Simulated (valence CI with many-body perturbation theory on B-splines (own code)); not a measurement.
**Ac XIX: key properties**

Level of theory: relativistic CI+MBPT: three valence electrons over a frozen Dirac-Fock core [Xe] 4f14, radial functions for each j: 7 s, 7 p, 8 d, 6 f, 4 g, 1 h, with the one-electron correlation potential Σ1 (screened to all orders), the two-electron term Σ2, the three-electron term Σ3, Breit, model QED; selected single and double excitations, second order for the rest, scaled by the run's own slope (own B-spline code, finite nucleus).

No measured levels were compared; by estimate terms of the open shell hold to 2 to 4 % of their energy, and close levels can change places. The list stops below the first excitations out of the core. Only levels of the ground parity were solved; by the run's estimate the other parity begins above the list, which can be wrong where configurations are misplaced.

Levels are named by their leading jj configuration (3d3/2^4 stands for four electrons in 3d with j = 3/2), which in mixed levels can hold well under half, so a name can repeat and another be missing.

Rates and lifetimes use the calculated energies. Strong lines usually hold to 10 to 20 %, long lifetimes can be off by a factor of two.

What is the ground level?

(5d3/2^3) J=3/2, composition 53 % 5d3 4F + 34 % 5d3 2D + 9 % 5d3 2P, g = 0.668.

What is the ionisation energy?

417.26 eV; NIST lists 416 ± 3 eV (theoretical).

How well does LS coupling describe the low levels?

Among the lowest 19 levels the leading LS term, summed over configurations, holds 58 % on average. For single configurations the figures are 58 % in LS and 94 % in jj coupling. Terms mix most in the J = 3/2 level at 61331 cm⁻¹, where the leading one holds 40 %.

Name the longest-lived excited levels whose lifetime is computed, and their main decay.

(5d3/2^2 5d5/2) J=9/2 at 68687 cm⁻¹ lives 12.6 s, mostly by M1 to (5d3/2^2 5d5/2) J=7/2.

Run time: the run behind this took 92 s on one thread of Arm Neoverse N1. The host was shared with other jobs, which can slow a run.
